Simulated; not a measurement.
## Which method gave which barrier?

Saddle point of CH₇BN₂, singlet (CH₇BN₂ ([CH3][NH][BH][NH2]) → CH₄BN ([BH][N][CH3]) + NH₃ (still joined by a long B–N bond); bonds formed: N2–H5; bonds broken: N3–H5; bonds weakened to dative contacts: B1–N2), PBE0-D4/def2-TZVP structure:

```
atom    x (Å)    y (Å)    z (Å)
  B1   0.0745  -0.8537   0.3214
  N2   1.6437  -0.8353   0.2691
  N3  -0.1599   0.3950  -0.1451
  C4  -1.3653   1.1235  -0.3864
  H5   1.2390   0.2600  -0.1343
  H6  -0.5778  -1.7846   0.6931
  H7   2.1424  -0.8670   1.1506
  H8   2.0977  -1.4524  -0.3940
  H9  -2.2651   0.5458  -0.1413
 H10  -1.4385   1.4229  -1.4380
 H11  -1.3909   2.0459   0.2049
```

Basis: def2-TZVPP, with def2-QZVPP for the basis limit; cores frozen in the correlated methods. Extrapolation: Hartree–Fock as exp(−7.88 √X), correlation as X^−2.97. Four methods, as single points on the PBE0-D4 structures, gave these electronic barriers from the start structure: 226.8, 235.6, 266.6, 304.2 kJ/mol.

(1) The methods were, in alphabetical order, BHLYP-D4, BLYP-D4, HF, PBE0-D4. Which gave which? (Judge from chemistry; the calculation decides.)

No T1 diagnostic of these runs exceeds 0.015.

Answers

(1) The calculation gives: BLYP-D4 226.8; PBE0-D4 235.6; BHLYP-D4 266.6; HF 304.2 kJ/mol. For comparison, CCSD(T) at an estimated basis limit (MP2 extrapolated from triple and quadruple zeta, plus CCSD(T) − MP2 in triple zeta) gives 242.3 kJ/mol.

Labels in which every atom is bracketed show which atoms are joined, not bond orders.

For scale, one of the runs: CCSD(T)/def2-TZVPP, 222 basis functions, launched by `dft run in.yaml --threads 4 --pin off --events-out ev --progress --plain --max-ram 9574MiB`. The run took 52 s on 4 CPU threads of an Arm Neoverse V1 (shared host), with 3.7 GiB of host memory at its peak.
